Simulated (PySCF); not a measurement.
Isomers of C5H6O2. Theory: PBE0-D3(BJ)/def2-SVP geometry optimisation, gas phase (PySCF). One conformer each; no zero-point energy, no entropy. No frequencies were run at this level. Point groups hold within 0.08 Å.

Question: Order them by energy at this level, lowest first, and give relative energies in kcal/mol.
A. `[CH3:1][O:2][c:3]1[cH:4][cH:5][o:6][cH:7]1` with C1–O2–C3–C4 0°
B. `[OH:1][CH2:2][c:3]1[cH:4][cH:5][cH:6][o:7]1` with H–O1–C2–C3 -54°, O1–C2–C3–C4 -121°

Answer: B (0.0), A (10.0).

As drawn, the lower has an O–H bond, which the higher lacks.

| SMILES | E (Eh) | E rel (kcal/mol) | dipole (D) | point group | A, B, C (MHz) |
| --- | --- | --- | --- | --- | --- |
| OCc1ccco1 | -343.92414 | 0.0 | 1.56 | C1 | 7105, 1989, 1662 |
| COc1ccoc1 | -343.90815 | 10.0 | 1.92 | Cs | 7746, 2023, 1621 |

Q: How do the relative energies change in single points at PBE0/pcSseg-1 (no added dispersion term) on the same geometries?

A: 
```json
{"SMILES": "OCc1ccco1", "PBE0-D3(BJ)/def2-SVP (kcal/mol)": "0.0", "PBE0/pcSseg-1 (kcal/mol)": "0.0", "shift": "0.0"}
{"SMILES": "COc1ccoc1", "PBE0-D3(BJ)/def2-SVP (kcal/mol)": "10.0", "PBE0/pcSseg-1 (kcal/mol)": "11.1", "shift": "+1.1"}
```

Each column counts from its own lowest isomer. The order is unchanged; the largest shift is 1.1 kcal/mol.

Wall times with 13 atoms in the input: PBE0/pcSseg-1 NMR shielding (2 runs), 11 to 14 s each; PBE0-D3(BJ)/def2-SVP geometry optimisation (2 runs), 36 to 69 s each. They ran on one thread (processor not recorded). The times give a sense of scale, and aren't a controlled comparison.
